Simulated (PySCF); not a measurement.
Al2H8N2, neutral, multiplicity 1.

```xyz
12

Al     0.0000     0.0000    -1.4302
Al     0.0000     0.0000     1.4302
N      0.0000    -1.3637     0.0000
H      0.8173    -1.9781     0.0000
H     -0.8173    -1.9781     0.0000
H     -1.4001     0.0000    -2.1828
H      1.4001     0.0000    -2.1828
N      0.0000     1.3637     0.0000
H      0.8173     1.9781     0.0000
H     -0.8173     1.9781     0.0000
H     -1.4001     0.0000     2.1828
H      1.4001     0.0000     2.1828
```
Charge 0, spin multiplicity 1.

The structure is a stationary point at B3LYP-D3(BJ)/def2-SVP. The isomer is the one that the SMILES or the coordinates give; other isomers of the formula were not compared.

Computed with PBE/pcSseg-1 (PySCF). Non-relativistic, no solvent.

Computed absolute GIAO shielding of each atom: isotropic value and principal components (ppm):
```tsv
atom	σ(iso)	σ11	σ22	σ33	span
Al1	404.5	381.0	396.5	435.9	54.9
Al2	404.5	381.0	396.5	435.9	54.9
N3	232.9	220.3	230.1	248.4	28.1
H4	30.3	24.9	25.8	40.1	15.3
H5	30.3	24.9	25.8	40.1	15.3
H6	26.7	24.1	24.7	31.4	7.4
H7	26.7	24.1	24.7	31.4	7.4
N8	232.9	220.3	230.1	248.4	28.1
H9	30.3	24.9	25.8	40.1	15.3
H10	30.3	24.9	25.8	40.1	15.3
H11	26.7	24.1	24.7	31.4	7.4
H12	26.7	24.1	24.7	31.4	7.4
```
